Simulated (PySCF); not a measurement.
MP2, SCS-MP2 and SOS-MP2 from spin components

System: C₄H₅F (SMILES FC1=CCC1), singlet, at a GFN2-xTB geometry. Level: MP2/cc-pVDZ (PySCF). Sums are taken with unrounded values, so a last digit can differ.

The PySCF input:
```python
from pyscf import gto, scf, mp

mol = gto.Mole()
mol.atom = '''
    F     1.825605    0.131097    0.298708
    C     0.506652    0.097698    0.077224
    C    -0.412382    1.021317   -0.164747
    C    -1.510191   -0.012709   -0.255961
    C    -0.416135   -1.077999    0.028924
    H    -0.414154    2.088675   -0.263842
    H    -1.980819   -0.097680   -1.233225
    H    -2.277847    0.063786    0.511247
    H    -0.234125   -1.782983   -0.779851
    H    -0.531160   -1.621513    0.964663
'''
mol.basis = 'cc-pvdz'
mol.charge = 0
mol.spin = 0
mol.verbose = 4
mol.max_memory = 1800
mol.build()

mf = scf.RHF(mol)
mf.kernel()

pt = mp.MP2(mf, frozen=5)
pt.kernel()
print('E(MP2) = %.10f' % pt.e_tot)
```

It gave an SCF energy of -253.771589 Eh, a same-spin correlation energy of -0.183384 Eh and an opposite-spin one of -0.537193 Eh.

Task: Work out the MP2, SCS-MP2 (6/5 and 1/3) and SOS-MP2 (1.3 and 0) correlation and total energies.

Result: MP2: -0.537193 + (-0.183384) = -0.720577 Eh, total -254.492166 Eh, as the program printed. SCS-MP2: 1.2 × (-0.537193) + (-0.183384)/3 = -0.705760 Eh, total -254.477349 Eh. SOS-MP2: 1.3 × (-0.537193) = -0.698351 Eh, total -254.469941 Eh. Opposite spins carry 75 % of the MP2 correlation; same-spin pairs are already kept apart by exchange.
